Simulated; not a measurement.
Results of a calculation; reference values are marked as such.
Isoelectronic series with 12 electrons, each ion in its NIST ground configuration. Level of theory: Dirac Kohn-Sham, PBEsol, spin-unpolarised, spherical densities, point nucleus (a radial shooting solver on a logarithmic mesh with Libxc functionals). Total energies (hartree) and orbital eigenvalues (eV):

ion    configuration  E (hartree)      3s1/2      2p3/2      2p1/2      2s1/2
Mg          [Ne] 3s2   -199.84050    -4.6793   -46.4498   -46.7375   -79.5881
Ca8+        [Ne] 3s2   -657.33064  -178.5602  -496.6554  -500.4286  -575.8038
Ni16+       [Ne] 3s2  -1392.28115  -553.8753  -1387.891  -1405.867  -1525.683
Kr24+       [Ne] 3s2  -2411.73676  -1131.815  -2717.315  -2772.960  -2939.324
Ru32+       [Ne] 3s2  -3726.23709  -1919.333  -4487.139  -4622.816  -4838.596
Te40+       [Ne] 3s2  -5350.24401  -2926.660  -6701.070  -6985.650  -7254.701
Nd48+       [Ne] 3s2   -7303.1029  -4167.757  -9364.029  -9902.735  -10230.18
Er56+       [Ne] 3s2   -9610.5399  -5661.327  -12482.10  -13429.80  -13822.43
Os64+       [Ne] 3s2  -12307.0066  -7432.452  -16062.50  -17642.41  -18109.35
Po72+       [Ne] 3s2  -15439.4840  -9515.236  -20113.57  -22644.82  -23198.48
U80+        [Ne] 3s2  -19073.9996  -11957.30  -24644.69  -28585.02  -29242.93

Timing: 11 timed runs behind this took 0.06 to 0.07 s of wall time each (median 0.07 s), on one thread (processor not recorded).
